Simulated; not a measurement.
`C=C[SiH](N)OC` + `CO[SiH](O)F` → `C=C[Si@@H](OC)O[Si@H](F)OC` + NH₃  (ligand exchange at the Si–N bond)

Calculated with an electronic-structure code (gas phase, PBE0-D4/def2-TZVP geometries, no zero-point term in ΔE). CCSD(T)/CBS is the MP2 limit (def2-TZVPP, def2-QZVPP) plus CCSD(T) − MP2 in def2-TZVPP, frozen cores. This one scheme is used for every species. Functionals use def2-TZVPP. Each species was taken in one conformer, which may not be the lowest.

Is it downhill or uphill in electronic energy at CCSD(T)/CBS, and by how much? (Best estimate.)

The calculation gave: Downhill: ΔE = -0.77 eV.

What do these levels give: PBE0-D4, ωB97X-V, r2SCAN, CCSD/def2-TZVPP, HF/CBS(def2), CCSD/CBS(def2)? (Best estimate.)

The calculation gave: PBE0-D4 -0.73, ωB97X-V -0.76, r2SCAN -0.70, CCSD/def2-TZVPP -0.76, HF/CBS(def2) -0.75, CCSD/CBS(def2) -0.76 eV.

Largest T1 diagnostic among the species: 0.012.

From PBE to PBE0 (25 % exact exchange), in def2-TZVPP and without D4, ΔE moves by −0.03 eV. The D4 term adds −0.17 eV with B3LYP and −0.11 eV with PBE0; it sums over pairs of atoms, weighted by their polarisabilities, and B3LYP, whose exchange is more repulsive, gets the larger term.

B3LYP here is the variant with VWN-RPA as its local correlation; programs differ in this.

Wall-clock times of runs on species here (4 to 21 atoms): CCSD(T)/def2-QZVPP single point, 10 s on 2 threads; PBE0-D4/def2-TZVP relaxation (4 runs), 2.4 s to 1.7 min each on 2 to 4 threads, plus one NVIDIA H100 GPU for 2 of the runs. The processor was AMD EPYC 7R13 (where recorded). Some hosts and some GPUs were shared with other jobs. The program was a development build.
